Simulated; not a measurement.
Neutral samarium, 62 electrons, occupied as [Xe] 4f6 6s2. Calculated with a radial shooting solver on a logarithmic mesh with Libxc functionals: Dirac Kohn-Sham, PBE, spin-unpolarised, spherical densities, finite nucleus; open shells fill j = l - 1/2 first; Fermi nuclear charge, rms radius 5.0819 fm.

Normalised radial functions P(r) = r R(r) (large component), r in bohr:

```
   r/bohr * 5s1/2 (the largest magnitude, 0.974, reaches the edge; | marks zero)
 0.002794                             | *
 0.003817                             |  *
 0.005215                             |   *
 0.007068                             |   *
 0.009656                             |   *
  0.01319                             |   *
  0.01802                             |  *
  0.02442                             |*
  0.03337                           * |
  0.04558                        *    |
  0.06227                      *      |
   0.0844                        *    |
   0.1153                             |*
   0.1575                             |       *
   0.2152                             |        *
   0.2916                             *
   0.3984                *            |
   0.5443                 *           |
   0.7436                             |    *
    1.016                             |                      *
    1.377                             |                          *
    1.881                             |                 *
     2.57                             |      *
    3.511                             | *
    4.758                             *
      6.5                             *
     8.88                             *
    12.13                             *
```

5s1/2: eigenvalue -43.110 eV, 4 radial nodes at r = 0.0278, 0.110, 0.288, 0.686 bohr, <r> = 1.41 bohr, 90 % of the charge inside 2.04 bohr.

Run time: the run behind this took 0.21 s of wall time on one thread of Arm Neoverse N1. The host was shared with other jobs.
